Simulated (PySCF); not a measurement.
Simulated C 1s region for 2H-pyran-2-one (`O=C1C=CC=CO1`), binding energy against the vacuum level.

Every computed line was given a Gaussian of 0.7 eV full width at half maximum and an area set by the number of equivalent atoms; the highest printed point is 100. The calculation used PySCF 2.14.0, delta-SCF UKS SCAN, pcX-2 on the ionised atom, pcseg-1 elsewhere, spin-free X2C.

binding energy (eV), intensity and a bar:
```
    289.9          0 
    290.0          1 
    290.1          2 
    290.2          4 #
    290.3          8 ##
    290.4         15 ####
    290.5         26 ########
    290.6         41 ############
    290.7         59 ##################
    290.8         76 #######################
    290.9         90 ###########################
    291.0         98 #############################
    291.1        100 ##############################
    291.2         97 #############################
    291.3         90 ###########################
    291.4         82 #########################
    291.5         73 ######################
    291.6         63 ###################
    291.7         52 ################
    291.8         40 ############
    291.9         29 #########
    292.0         21 ######
    292.1         16 #####
    292.2         17 #####
    292.3         22 ######
    292.4         30 #########
    292.5         39 ############
    292.6         46 ##############
    292.7         48 ##############
    292.8         46 ##############
    292.9         39 ############
    293.0         29 #########
    293.1         20 ######
    293.2         12 ####
    293.3          6 ##
    293.4          3 #
    293.5          2 #
    293.6          2 #
    293.7          4 #
    293.8          7 ##
    293.9         13 ####
    294.0         21 ######
    294.1         31 #########
    294.2         40 ############
    294.3         47 ##############
    294.4         48 ##############
    294.5         44 #############
    294.6         37 ###########
    294.7         27 ########
    294.8         18 #####
    294.9         10 ###
    295.0          5 ##
    295.1          3 #
    295.2          1 
    295.3          0 
    295.4          0
```

Task: How many maxima does the curve show, and how many computed lines lie under it?

Result: The curve has 3 maxima (at 291.1, 292.7 and 294.4 eV). Under it lie 5 lines from 5 inequivalent carbon sites. At this width some lines have no maximum of their own.

Task: Decompose the envelope and assign each component. Numbering: `[O:1]=[c:2]1[cH:3][cH:4][cH:5][cH:6][o:7]1`.

Result: 
```tsv
position (eV)	relative area	line	atoms	environment
290.89	1	C 1s	C3	unsaturated ring CH carbon
291.11	1	C 1s	C5	unsaturated ring CH carbon
291.57	1	C 1s	C4	unsaturated ring CH carbon
292.70	1	C 1s	C6	unsaturated ring CH carbon
294.38	1	C 1s	C2	ring carbonyl carbon
```

The listed C 1s values span 3.49 eV, from C3 (bonded to 2 C (aromatic in the SMILES) and H) to C2 (bonded to O (double bond), O (aromatic in the SMILES) and C (aromatic in the SMILES)). The widest gap between neighbouring values is 1.68 eV, between 292.70 and 294.38 eV.

Shake-up satellites, vibrational structure and lifetime widths aren't simulated. Spin contamination (⟨S²⟩ against 0.75 for a pure doublet) is marked for C 1s of C4 (0.89) and C 1s of C6 (0.90), which makes these values less certain. Geometry: GFN2-xTB; no solvent, vibrations or thermal averaging.

Cost: the PySCF run behind this (11 atoms in its input) needed 66 s of wall time on one thread (processor not recorded).
